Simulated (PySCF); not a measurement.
Ranking problems on computed properties.

Each SMILES stands for a single optimised conformer of the isolated species (atoms past krypton carry core potentials, spin–orbit coupling is left out); the electronic structure was computed with PySCF and density fitting.

The conformers computed, where there is a choice (atom-mapped SMILES and torsion angles):
- `[CH2:1]=[CH:2][P@@:3]([CH3:4])(=[Se:5])[CH:6]([CH3:7])[CH3:8]`: C1–C2–P3–C4 -130°, C2–P3–C6–C7 48°
- `[CH3:1][O:2][CH:3]1[CH2:4][CH2:5]1`: C1–O2–C3–C4 -152°
- `[CH2:1]=[C:2]([CH3:3])[PH:4][CH2:5][CH2:6][CH2:7][CH3:8]`: C1–C2–P4–C5 -116°, C2–P4–C5–C6 -168°, P4–C5–C6–C7 -176°, C5–C6–C7–C8 180°
- `[F:1][C:2]([F:3])([F:4])[SiH2:5][SH:6]`: F1–C2–Si5–S6 -61°, H–S6–Si5–C2 -62°
- `[CH3:1][c:2]1[cH:3][cH:4][c:5]([SH:6])[cH:7][cH:8]1`: H–S6–C5–C4 0°
- `[CH3:1][C@@H:2]1[CH2:3][C:4]2([CH2:5][CH2:6]2)[C@H:7]1[B:8]([OH:9])[OH:10]`: C4–C7–B8–O9 -67°, H–O9–B8–C7 -3°, H–O10–B8–C7 -178°
- `[CH3:1][NH:2][SiH2:3][Se:4][SiH3:5]`: C1–N2–Si3–Se4 152°, N2–Si3–Se4–Si5 136°
- `[OH:1][CH2:2][CH:3]1[CH2:4][CH2:5]1`: O1–C2–C3–C4 83°, H–O1–C2–C3 -52°
- `[cH:1]1[cH:2][s:3][c:4]([CH:5]2[CH2:6][CH2:7]2)[cH:8]1`: S3–C4–C5–C6 -37°

The conformers of `C=C[C@@H]1CC[C@@H](B(O)O)C1` and `CP1CCCCCC1` aren't listed.

(1) Rank by static isotropic polarisability, lowest first (CAM-B3LYP/def2-SVPD at PBE0-D3(BJ)/def2-SVP geometries).
A. `S1CCCSC1`
B. `C=C[C@@H]1CC[C@@H](B(O)O)C1`
C. `[OH][Ti]([Cl])([Cl])[Cl]`
D. `COC1CC1`
E. `C=C[P@@](C)(=[Se])C(C)C`

(2) Rank by lowest singlet excitation, lowest first (TDDFT CAM-B3LYP/def2-SVPD at PBE0-D3(BJ)/def2-SVP geometries).
A. `C[C@@H]1CC2(CC2)[C@H]1B(O)O`
B. `[Se]=[P@](C)(C=C)C(C)C`
C. `[O]=[Ti]=[O]`
D. `[SiH3][Se][SiH2]NC`
E. `Cc1ccc(S)cc1`
F. `[SiH2](C(F)(F)F)S`
G. `C=C(C)PCCCC`
H. `CP1CCCCCC1`

(3) Rank by electronic spatial extent ⟨r²⟩ about the centre of nuclear charge, lowest first (CAM-B3LYP/def2-SVPD at PBE0-D3(BJ)/def2-SVP geometries).
A. `c1csc(C2CC2)c1`
B. `[O]=[Ti]=[O]`
C. `CN[SiH2][Se][SiH3]`
D. `COC1CC1`
E. `C[C@@H]1CC2(CC2)[C@H]1B(O)O`
F. `OCC1CC1`
G. `C1CSCSC1`
H. `c1cc(ccc1S)C`

(4) By how much do the two ends of that ranking differ?

(5) Rank by HOMO–LUMO gap, highest first (CAM-B3LYP/def2-SVPD at PBE0-D3(BJ)/def2-SVP geometries).
A. `CN[SiH2][Se][SiH3]`
B. `c1csc(C2CC2)c1`
C. `FC(F)(F)[SiH2]S`
D. `[O]=[Ti]=[O]`
E. `[O+]#[C-]->[Ag][C](F)(F)F`
F. `C=C(C)PCCCC`
G. `C([P@](=[Se])(C=C)C)(C)C`
H. `Cc1ccc(S)cc1`

(6) Rank by vertical ionisation energy, highest first (ΔSCF CAM-B3LYP/def2-SVPD at PBE0-D3(BJ)/def2-SVP geometries).
A. `C=C(C)PCCCC`
B. `C[C@@H]1CC2(CC2)[C@H]1B(O)O`
C. `[SiH2](NC)[Se][SiH3]`
D. `C=C[P@@](C)(=[Se])C(C)C`
E. `OCC1CC1`
F. `c1csc(C2CC2)c1`

(7) Rank by dipole moment, lowest first (CAM-B3LYP/def2-SVPD at PBE0-D3(BJ)/def2-SVP geometries).
A. `C1CSCSC1`
B. `COC1CC1`
C. `CN[SiH2][Se][SiH3]`
D. `C1C2(C1)[C@H]([C@@H](C2)C)B(O)O`

## Answers

(1) D (52.5 au), C (83.3 au), A (86.2 au), B (101.6 au), E (127.8 au).

(2) C (3.03 eV), B (4.61 eV), E (4.88 eV), D (5.49 eV), G (5.61 eV), F (6.24 eV), H (6.38 eV), A (7.03 eV).

(3) B (189 bohr²), D (450 bohr²), F (466 bohr²), G (834 bohr²), A (1128 bohr²), H (1358 bohr²), C (1474 bohr²), E (1542 bohr²).

(4) By 1353 bohr², between `C[C@@H]1CC2(CC2)[C@H]1B(O)O` and `[O]=[Ti]=[O]`.

(5) C (9.78 eV), F (8.98 eV), A (8.78 eV), B (8.22 eV), H (7.98 eV), G (7.38 eV), E (6.75 eV), D (6.64 eV).

(6) E (10.31 eV), B (9.53 eV), C (8.84 eV), A (8.72 eV), F (8.16 eV), D (7.79 eV).

(7) D (1.10 D), B (1.26 D), C (1.73 D), A (2.27 D).

Cost: 15 timed runs behind this (TDDFT CAM-B3LYP/def2-SVPD; inputs of 3 to 23 atoms) took 4.2 s to 7.7 min of wall time each (median 2.1 min), on one thread of various AMD EPYC, Arm Neoverse and Intel Xeon processors (where recorded). Some hosts were shared, so the times are rough.
